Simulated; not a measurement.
All-electron atom: Ti3+ in [Ar] 3d1.

Calculated with a radial shooting solver on a logarithmic mesh with Libxc functionals: Dirac Kohn-Sham, PBE, spin-unpolarised, spherical densities, finite nucleus; open shells fill j = l - 1/2 first; Fermi nuclear charge, rms radius 3.5921 fm.

Energy parts (hartree):
total: -851.81353
kinetic: 860.19350
electron-nucleus: -2003.32136
Hartree: 332.42255
exchange-correlation: -41.10823

Orbitals (lengths in bohr, moments of r in powers of bohr; r(max) is where P^2 peaks; r(90%) holds 90 % of the orbital's charge):
orbital,occ.,eigenvalue (hartree),r(90%),r(max),small-component weight
1s1/2,2,-180.1284,0.124,0.04555,6.21e-03
2s1/2,2,-20.97627,0.505,0.2689,1.08e-03
2p1/2,2,-17.71063,0.474,0.2181,1.06e-03
2p3/2,4,-17.49856,0.478,0.2203,1.05e-03
3s1/2,2,-3.49203,1.48,0.8651,2.28e-04
3p1/2,2,-2.62268,1.61,0.8897,1.99e-04
3p3/2,4,-2.59729,1.62,0.8958,1.97e-04
3d3/2,1,-1.27599,2.09,0.9242,1.28e-04
3d5/2,0,-1.27367,2.09,0.9260,1.27e-04
4s1/2,0,-0.97157,3.77,2.387,4.86e-05
4p1/2,0,-0.77024,4.27,2.680,4.06e-05
4p3/2,0,-0.76645,4.29,2.693,4.04e-05

The highest occupied level is 3d3/2 at -34.722 eV. Summed over all electrons, <r^2> = 12.96 bohr^2, which gives a Langevin (diamagnetic) susceptibility term of -10.3 x 10^-6 cm^3/mol. The electron density at the nucleus is 8495 e/bohr^3.

Timing: the calculation behind this took 0.11 s of wall time on one thread (processor not recorded).
